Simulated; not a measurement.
A set of 12 reactions (substitution), with CCSD(T)/CBS values in kJ/mol:

```csv
reaction,ΔE
`C/C=C/C(F)F` + `N[SiH2]F` → `CN[SiH2]F` + `C=CC(F)F`,52.9
`Cc1ccno1` + `OC1(F)C=C1` → `COC1(F)C=C1` + `c1cnoc1`,67.6
`NC[SiH2]P` + CH₃OH → `COC[SiH2]P` + NH₃,-0.8
`C#[C][GeH2][OH]` + `N=CO` → `C#C/N=C/O` + `[OH][GeH3]`,72.0
`CCC(C)(CC)CC` + `N=C[SeH]` → `CC[Se]C=N` + `CCC(C)CC`,-5.4
`C[CH2][Mg][O]C` + `[SiH3][TeH]` → `CC[Te][SiH3]` + `C[O][MgH]`,3.4
`CC(I)CI` + H₂Te → `[TeH]CI` + `CCI`,17.5
`C=CCCCCCC` + `BN[SiH2][SiH3]` → `BN(C=C)[SiH2][SiH3]` + `CCCCCC`,13.4
`CC(F)=C=N` + `NC[SeH]` → `C[Se]CN` + `N=C=CF`,8.1
`CB(O)S` + `CO[SiH2]N` → `CN[SiH2]OC` + `OBS`,89.6
`C=CCCCCCC` + `[NH2][Mg][OH]` → `C[O][Mg][NH2]` + `C=CCCCCC`,58.7
`FBC[SiH3]` + `NCF` → `FCNC[SiH3]` + `BF`,109.0
```

Computed with an electronic-structure code on PBE0-D4/def2-TZVP structures; ΔE is electronic, products minus reactants. CBS: MP2 limit from def2 TZ/QZ plus the TZ coupled-cluster correction, frozen cores. This one scheme is used for every species. Double bonds are as drawn, so ΔE can hold a change between cis and trans. DFT in def2-TZVPP. B3LYP here is the variant with VWN-RPA as its local correlation; programs differ in this. def2 core potentials past Kr. For Ge, I, Mg, Se, Te outer-core shells are correlated without core-valence functions, which leaves a few kJ/mol of doubt a bond. Scalar relativity is left out up to krypton. One conformer a species, not always the lowest.

(1) Give the mean, mean absolute and largest difference (level minus CCSD(T)/CBS, kJ/mol) for: r2SCAN-D4, PBE0-D4, ωB97M-V, B2PLYP, PBE, B3LYP, SCS-MP2/def2-TZVPP, CCSD(T)/def2-TZVPP, HF/def2-QZVPP, MP2/def2-QZVPP, SCS-MP2/def2-QZVPP, HF/CBS(def2), MP2/CBS(def2), CCSD/CBS(def2). (Estimate.)

The largest T1 diagnostic in the set is 0.016, for `c1cnoc1` (customary mark 0.02).

CCSD(T)/CBS is a level of theory with its own doubt, and the functionals carry their triple-zeta basis error, so these figures describe this set and don't rank the functionals.

## Answers

(1) The program gave:
```csv
level,mean,mean absolute,largest
r2SCAN-D4,-2.4,5.2,-24.7
PBE0-D4,-2.4,4.6,-25.8
ωB97M-V,-0.5,2.2,-9.9
B2PLYP,-2.9,4.0,-13.2
PBE,-4.6,6.6,-33.5
B3LYP,-4.7,7.3,-24.2
SCS-MP2/def2-TZVPP,-1.4,2.1,-4.0
CCSD(T)/def2-TZVPP,-0.4,1.7,4.9
HF/def2-QZVPP,-3.0,6.8,16.1
MP2/def2-QZVPP,0.8,2.3,4.2
SCS-MP2/def2-QZVPP,-1.1,1.8,-3.3
HF/CBS(def2),-3.0,6.9,16.2
MP2/CBS(def2),1.1,2.5,5.3
CCSD/CBS(def2),0.7,1.2,3.6
```

Wall times of runs on species here (3 to 26 atoms): PBE0-D4/def2-TZVPP single point (47 runs), 0.25 to 12 s each on 2 to 6 threads, plus one NVIDIA H100 GPU for 8 of the runs; wB97M-V/def2-TZVPP single point (47 runs), 0.95 to 22 s each on 2 to 6 threads, plus one NVIDIA H100 GPU for 8 of the runs; PBE0-D4/def2-TZVP relaxation (47 runs), 1.4 to 47 s each on 2 to 6 threads, plus one NVIDIA H100 GPU for 9 of the runs; PBE0-D4/def2-TZVP vibrational analysis (35 runs), 1.5 s to 6.8 min each on 2 to 4 threads, plus one NVIDIA H100 GPU for 2 of the runs. They ran on various AMD EPYC, Arm Neoverse and Intel Xeon processors (where recorded). Some hosts and some GPUs were shared, and the program was a development build.
